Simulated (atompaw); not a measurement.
Building the PAW (atompaw) potential for C (Z = 6) (PBE, scalar-relativistic).

atompaw 4.2.0.5 input, output lines left out:

```
C 6
GGA-PBE scalarrelativistic loggrid 1500 logderivrange -5 5 251
2 2 0 0 0 0
2 1 0
0 0 0
c
v
v
1
2.60 2.40 2.02 1.55
y
0.95
n
y
2.1
n
custom polynom2 7 10 vanderbiltortho sinc
2 0 troulliermartins
2.60
2.60
2.60
2.60
```

All-electron outer shells of the reference configuration (PBE, scalar-relativistic, ld1.x):

| shell | level (eV) | outermost node (bohr) | outermost maximum (bohr) |
| --- | --- | --- | --- |
| 2s | -40.38 | 0.37 | 1.13 |
| 2p | -31.77 | – | 1.02 |

Results:

```
Cutoffs needed                                           : 10 Ry and 30 Ry (the cutoffs (Ry, on a coarse ladder) from which the occupation-weighted sum of valence levels, in a spherical-Bessel basis at the reference potential, stays within 10 and 1 mRy of its value at 400 Ry)
Ghost test                                               : no extra level below or beside the all-electron valence levels (s, p, d, f tested) (spherical-Bessel basis up to 400 Ry, 20 bohr box)
Lowest eigenvalue of the overlap operator                : 0.67 (s channel)
Overlap eigenvalues printed by atompaw (projector basis) : 0.0962, 0.374, 5.85e+04, 3.32e+06
Share of each valence orbital outside the PAW sphere     : 2s 3 %, 2p 4 %
```

Generation and tests took about 0.4 s on one core of a shared server CPU.
